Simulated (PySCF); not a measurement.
## Simulated characterisation data

Level of theory: GIAO PBE0/pcSseg-1 shieldings, GFN2-xTB structure, in PySCF 2.14.0 with density-fitted response routines (equivalent nuclei averaged, single conformer, gas phase, relativity neglected).

Scale: 1H (σref 31.72), 13C (σref 186.93) vs TMS (reference shieldings calculated alike). Splittings of carbon signals by F and P are missing where no couplings were computed. Where no couplings were computed, multiplicities follow the n + 1 count of equivalent neighbours, and m marks all less simple cases (inequivalent or close neighbours, rings, F or P nearby). Shifts are as computed. Against solution values, carbons near 30 ppm lie about +3 ppm off and those near 130 ppm about +5 ppm; carbons on Cl a further +6 ppm. Of 1211 compounds with measured shifts, 218 miss one by over three times the rms of a fit or turn the order of signals round; such compounds aren't used in these exercises. Carbons bonded to Cl come out too deshielded.

**1.** SMILES Cc1cpcpc1C#N, C₆H₅NP₂. 1H NMR (400 MHz, computed): δ 10.83 (m, 1H), 9.38 (m, 1H), 3.02 (s, 3H). 13C{1H} NMR (computed): δ 191.4, 163.1, 153.8, 144.0, 125.1, 31.7.

**2.** SMILES C=C(C#C[SiH2]C)CCl, C₆H₉ClSi. 1H NMR (400 MHz, computed): δ 5.98 (m, 1H), 5.96 (m, 1H), 4.54 (q, 2H), 4.13 (s, 2H), 0.38 (t, 3H). 13C{1H} NMR (computed): δ 137.1, 135.4, 113.4, 100.6, 55.2, -4.8.

Cost: of two timed runs behind this (PBE0/pcSseg-1 NMR shielding; inputs of 14 to 17 atoms), the shorter took 27 s of wall time and the longer 76 s, on one thread of Arm Neoverse N1 or Arm Neoverse V2. The hosts were shared, so the times are rough.
